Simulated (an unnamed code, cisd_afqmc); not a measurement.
Species: SiH$_{4}$S, charge 0, singlet. SiH4S (SMILES [SiH3]S).
wB97X-D3(BJ)/def2-SVP geometry:
```
Si
H 1 1.4871
H 1 1.4901 2 109.88
H 1 1.4901 2 109.87 3 -119.46
S 1 2.1430 2 105.30 4 -120.29
H 5 1.3477 1 95.04 2 -179.76
```

Total energies in cc-pV(T+d)Z, 14 correlated electrons, 10 frozen orbitals. Open shells are spin-unrestricted; no spin-orbit coupling. Cores are frozen in correlated methods. No relativity. AFQMC is phaseless with a CISD trial state; ± is one standard error, without the phaseless bias. Outlying blocks are dropped, and bars are widened where a walk drifts. Over all cases where full CI ran beside it in this data, AFQMC minus full CI had a median of +0.1 mEh and passed +0.4 mEh in a tenth of the cases.

```json
[
 {"method": "HF", "program": "unnamed code", "energy (Eh)": "-688.85086", "minus AFQMC/CISD (mEh)": "367.4 ± 0.2"},
 {"method": "MP2", "program": "unnamed code", "energy (Eh)": "-689.16192", "minus AFQMC/CISD (mEh)": "56.3 ± 0.2"},
 {"method": "CCSD", "program": "unnamed code", "energy (Eh)": "-689.20350", "minus AFQMC/CISD (mEh)": "14.8 ± 0.2"},
 {"method": "CCSD(T)", "program": "unnamed code", "energy (Eh)": "-689.21688", "minus AFQMC/CISD (mEh)": "1.4 ± 0.2"},
 {"method": "AFQMC/CISD", "program": "cisd_afqmc", "energy (Eh)": "-689.2183 ± 0.0002", "minus AFQMC/CISD (mEh)": "0.0"}
]
```

The unnamed code is a first-principles code.
